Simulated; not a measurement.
The table gives one normalised radial function P(r) = r R(r) of Rn in [Rn] (r in bohr). Calculated with a radial shooting solver on a logarithmic mesh with Libxc functionals: scalar-relativistic Kohn-Sham, LDA (Slater exchange, VWN5 correlation), spin-polarised, spherical densities, finite nucleus; Fermi nuclear charge, rms radius 5.6915 fm.

r              P
0.00145    0.0582
0.001965   0.0698
0.002663   0.0819
0.003581   0.0927
0.004853   0.1007
0.006577   0.1017
0.008913   0.0906
0.01208    0.0617
0.01637    0.0114
0.02219   -0.0567
0.03007   -0.1247
0.04075   -0.1558
0.05523   -0.1062
0.07426    0.0303
0.1006     0.1858
0.1364     0.1978
0.1848    -0.0226
0.2505    -0.2823
0.3395    -0.2156
0.4601     0.2029
0.6236     0.4633
0.8452     0.1384
1.145     -0.5052
1.552     -0.8624
2.087     -0.7400
2.829     -0.3970
3.834     -0.1349
5.195     -0.0269
7.041     -0.0027

Which n and l does it have? It may be an empty orbital.

Answer. n = 6, l = 0: the number of nodes gives n - l - 1 = 5, the rise at small r (about r^(l+1), flatter next to the nucleus through relativity) gives l, and the extent must fit the shell. The curve is that of 6s. 6s: eigenvalue -22.142 eV, 5 radial nodes at r = 0.0173, 0.0702, 0.181, 0.403, 0.905 bohr, <r> = 1.86 bohr, 90 % of the charge inside 2.69 bohr.

The calculation behind this took 0.31 s on one thread (processor not recorded).
